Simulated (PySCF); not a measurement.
Polarisability and C₆ of Rf(79+) (rutherfordium, charge +79)

[Ar] 3d7, high-spin 4F determinant. Computed with PySCF 2.14 in an uncontracted even-tempered set (16 s from 28 bohr⁻², ratio 2.5; 10 p from 37 bohr⁻², ratio 2.5; 7 d from 37 bohr⁻², ratio 2.5; 4 f from 140 bohr⁻², ratio 2.7; 3 g from 210 bohr⁻², ratio 2.7), with no relativity, point nucleus. Coupled (time-dependent) response in atomic units; α is the mean over directions.

```csv
method,mean α (bohr³),C₆ (like pair),S(−4)
UHF,0.0007371,2.237e-05,1.329e-06
PBE0,0.0007379,2.229e-05,1.375e-06
```

S(−4) is the Cauchy moment in α(ω) = α(0) + S(−4) ω² + …

Spin-orbit coupling is absent.

α(iu) at UHF:

```json
{"u (hartree)": "0", "α(iu) (bohr³)": "0.0007371"}
{"u (hartree)": "5.00", "α(iu) (bohr³)": "0.0007060"}
{"u (hartree)": "10.0", "α(iu) (bohr³)": "0.0006324"}
{"u (hartree)": "20.0", "α(iu) (bohr³)": "0.0004810"}
{"u (hartree)": "30.0", "α(iu) (bohr³)": "0.0003865"}
{"u (hartree)": "40.0", "α(iu) (bohr³)": "0.0003332"}
{"u (hartree)": "50.0", "α(iu) (bohr³)": "0.0003012"}
{"u (hartree)": "75.0", "α(iu) (bohr³)": "0.0002578"}
{"u (hartree)": "100", "α(iu) (bohr³)": "0.0002321"}
{"u (hartree)": "150", "α(iu) (bohr³)": "0.0001933"}
{"u (hartree)": "250", "α(iu) (bohr³)": "0.0001346"}
```

A single London oscillator, α(iu) = α/(1 + u²/ω²), gives C₆ = (3/4) ω α². Matching the computed C₆ needs ω = 4 × 2.237e-05 / (3 × 0.0007371²) = 54.9 hartree.

For an ion, C₆ is the dispersion term alone; charge-induced terms of lower order in 1/R come first.

A non-relativistic calculation at this Z misses sizeable relativistic shifts. Spin-orbit coupling is strong in this species (close to jj coupling), so the high-spin LS determinant is a model state, not a physical level.
